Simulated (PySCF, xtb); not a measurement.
CH8ClN3Si, SMILES N[Si](Cl)(N)CN.

GFN2-xTB (xtb) at its own geometry gives an orbital gap of 5.72 eV and a dipole moment of 3.37 D.

Geometry: B3LYP-D3(BJ)/def2-SVP. The structure was generated by enumeration, and PubChem lists no compound with its InChIKey, so it may never have been made. One conformer was computed; it need not be the lowest.

Q: What does M06-2X/def2-TZVP run with PySCF give? (An estimate is asked for; the answer gives what the named calculation found.)

A: gap 9.03 eV (levels -7.89 and 1.14 eV), dipole 2.89 D.
